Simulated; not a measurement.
Charge is removed step by step from the 2p up level of Pu87+, starting from [He] 2s2 2p(up 3, down 0). Method: scalar-relativistic Kohn-Sham, LDA (Slater exchange, Perdew-Wang correlation), spin-polarised, spherical densities, finite nucleus; Fermi nuclear charge, rms radius 5.8948 fm; computed with a radial shooting solver on a logarithmic mesh with Libxc functionals.

removed (e)  E - E(0) (eV)  eigenvalue (eV)  E minus straight line (eV)
0                    0.000           -28854                       0.000
0.25                7224.5           -28968                     -42.672
0.5                14477.4           -29081                     -56.863
0.75                 21759           -29195                     -42.620
1                    29069           -29308                       0.000

Removing the whole electron costs 29069 eV by Delta-SCF, against 28854 eV from minus the eigenvalue at the starting occupation. Slater's transition state (half an electron removed) gives 29081 eV. Integrating minus the eigenvalue over the occupation (Janak's theorem) gives 29081 eV. In this scalar-relativistic scheme the density is built from large components alone, so the theorem holds only approximately. The mean slope of the eigenvalue, de/dn, is 454 eV per electron. Ionisation energy of Pu87+ in the NIST Atomic Spectra Database: 27840 eV (theoretical).

Beside tabulated values, note that scalar-relativistic runs lack spin-orbit coupling.

Time and hardware: 5 timed runs behind this took 0.08 s of wall time each, on one thread (processor not recorded).
